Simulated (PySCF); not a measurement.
Al2H4, SMILES [AlH2][AlH2]. Heavy atoms are numbered as in [AlH2:1][AlH2:2]. Hydrogens are named by the atom that carries them.

Geometry optimised at TPSSh-D3(BJ)/def2-TZVP.

Computed with PySCF with PBE0/def2-TZVPD.

Mulliken values depend strongly on the basis, most of all with diffuse functions as here. ESP charges are fitted to the potential on shells at 1.4 to 2.0 van der Waals radii. Atomic charges (e), one atom of each kind:

| atom | meta-Löwdin | Mulliken | ESP fit | IAO |
|---|---|---|---|---|
| Al1 (AlH2) | 0.26 | 0.21 | 0.43 | ___ |
| H on Al1 | -0.13 | -0.10 | -0.22 | ___ |

Problem. Fill in the missing entries. (The exact figures need the calculation; the answer reports its results.)

Solution. 
- Al1 (AlH2), IAO: 0.38
- H on Al1, IAO: -0.19
